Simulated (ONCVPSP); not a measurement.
## Pseudopotential generation for nobelium: ONCV, PBEsol, scalar-relativistic.

* Element: No (Z = 102)
* Generator: ONCVPSP 4.0.1
* Type: optimised norm-conserving Vanderbilt (ONCV)
* Functional: PBEsol
* Relativity: scalar-relativistic
* Frozen core: [Xe] 4f14 5d10
* Valence charge: 24
* Reference configuration: 5f14 6s2 6p6 6d0.5 7s1.5
* Partial waves: 6s+7s: rc 2.05 bohr, ncon 4, nbas 9, qcut 4.5 1/bohr, 2 projectors; 6p: rc 2.05 bohr, ncon 4, nbas 7, qcut 5.4 1/bohr, 1 projector; 6d: rc 2.85 bohr, ncon 4, nbas 8, qcut 3.3 1/bohr, 2 projectors, debl 1.6 Ha; 5f: rc 0.85 bohr, ncon 4, nbas 7, qcut 12.5 1/bohr, local
* Local potential: the f channel
* Core correction: Teter function, fcfact 4.75, rcfact 1.4

Poles of the logarithmic derivatives, all-electron (AE) and pseudo (PS). s: poles at -2.2, 4.2 (AE) and -2.2, 2.6 (PS) Ha. p: poles at -0.3 (AE) and -0.3, 4.0 (PS) Ha. d: poles at 0.5, 3.5 (AE) and 0.5, 3.6 (PS) Ha. f: poles at no energy (AE) and no energy (PS) Ha. Test radii: s 2.08, p 2.08, d 2.89, f 0.86 bohr.

- Cutoffs needed: 238 Ha and 283 Ha (the cutoffs (Ha) at which the residual kinetic energy of the hardest occupied pseudo-wave falls to 1 and 0.1 mHa per electron)
- Ghost test: ghosts flagged at negative energy: s at -577.9 eV, p at -257.6 eV, d at -144.9 eV; no localised positive-energy state flagged; a true bound ghost makes a file unfit for plane-wave use
- Configuration tests: 3 of 4 tests not solved or not reliable
- rms error of d²Exc/dni dnj: 3.39 mHa without and 1.34 mHa with the model core

Time and hardware: the ONCVPSP run behind this needed 4.4 s (wall time) on one thread (processor not recorded).
